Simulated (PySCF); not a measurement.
# Basis set benchmark on one molecule

Molecule: SMILES FC(C(C)(C)C)=O, C5H9FO.

Atom-mapped SMILES (the numbers label the heavy atoms): `[CH3:1][C:2]([CH3:3])([CH3:4])[C:5](=[O:6])[F:7]` (H(Xn): hydrogen on atom n).

Geometry PBE0-D3(BJ)/def2-SVP throughout; GIAO in PySCF 2.14, gas phase, one conformer, non-relativistic; equivalent atoms averaged; functional PBE0.

Reference values (measured; solution; E. Pretsch, P. Bühlmann, M. Badertscher, Structure Determination of Organic Compounds, 4th ed., Springer 2009): δ(F7) = 22.0 ppm vs CFCl3. Computed shifts are taken against CFCl3, calculated as an isolated molecule at each level.

How do the basis sets STO-3G, 6-31G, 6-31G*, 6-311+G(2d,p) perform against the reference? Times are CPU seconds on 1 thread of an Arm Neoverse V1, shared host.

Answers


| basis set | functions | F7 | abs. error F | core-s |
| --- | --- | --- | --- | --- |
| STO-3G | 44 | 92.6 | 70.6 | 5.1 |
| 6-31G | 81 | 20.4 | 1.6 | 9.8 |
| 6-31G* | 116 | 22.5 | 0.5 | 14 |
| 6-311+G(2d,p) | 243 | 20.3 | 1.7 | 42 |

For ¹⁹F the closest is 6-31G* (0.5 ppm) and the furthest STO-3G (70.6 ppm). Where a smaller basis beats a larger one, errors probably cancel. One molecule is a small sample, and vibrational and solvent effects are absent from the calculation.

A small basis that lands close on one nucleus may do so by chance; judge by the trend and by all nuclei.
